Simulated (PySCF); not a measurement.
Screening by computed properties: pick the candidate that meets the target.

Each SMILES stands for a single optimised conformer of the isolated species, non-relativistic unless stated. Electronic properties by PySCF.

The conformers computed, where there is a choice (atom-mapped SMILES and torsion angles):
- `[CH3:1][P:2]([PH2:3])[C:4]([CH3:5])([CH3:6])[CH3:7]`: C1–P2–C4–C5 -164°, H–P3–P2–C1 -62°, H–P3–P2–C1 -155°

The conformers of `O=S(=O)(O)[C@H]1CC[SiH2]C1` aren't listed.

(1) Wanted: lowest singlet excitation below 5 eV (TDDFT CAM-B3LYP/def2-SVPD) and HOMO–LUMO gap below 9 eV (CAM-B3LYP/def2-SVPD), at PBE0-D3(BJ)/def2-SVP geometries. Which candidate meets both?
A. `C=C[Si](Br)(Br)Br`
B. `C#CC1=C(F)C=CS1(=O)=O`
C. `O=S(=O)(O)[C@H]1CC[SiH2]C1`
D. `CP(P)C(C)(C)C`
E. `C[CH2][Al]([OH])[CH2]C`

(2) Wanted: HOMO energy below -8 eV (CAM-B3LYP/def2-SVPD) and lowest triplet excitation (Tamm–Dancoff) below 4.1 eV (TDA CAM-B3LYP/def2-SVPD), at PBE0-D3(BJ)/def2-SVP geometries. Which candidate meets both?
A. `C[CH2][Al]([CH2]C)[OH]`
B. `CP(P)C(C)(C)C`
C. `C=C[Si](Br)(Br)Br`
D. `O=S(=O)(O)[C@H]1CC[SiH2]C1`

Results:

(1) B. Computed values:
| species | lowest singlet excitation | HOMO–LUMO gap |
| --- | --- | --- |
| C#CC1=C(F)C=CS1(=O)=O | 3.85 eV | 6.69 eV |
| CP(P)C(C)(C)C | 5.49 eV | 8.45 eV |
| C[CH2][Al]([OH])[CH2]C | 5.83 eV | 8.72 eV |
| C=C[Si](Br)(Br)Br | 6.18 eV | 9.14 eV |
| O=S(=O)(O)[C@H]1CC[SiH2]C1 | 7.92 eV | 10.53 eV |

(2) C. Computed values:
```csv
species,HOMO energy,lowest triplet excitation (Tamm–Dancoff)
O=S(=O)(O)[C@H]1CC[SiH2]C1,-10.00 eV,7.59 eV
C=C[Si](Br)(Br)Br,-9.64 eV,3.99 eV
C[CH2][Al]([CH2]C)[OH],-8.44 eV,5.55 eV
CP(P)C(C)(C)C,-7.43 eV,4.31 eV
```

Timing: 5 timed runs behind this (TDDFT CAM-B3LYP/def2-SVPD; inputs of 9 to 21 atoms) needed 2.2 to 21 min of wall time each (median 3.1 min), on one thread of various Arm Neoverse and Intel Xeon processors. The hosts were shared with other jobs.
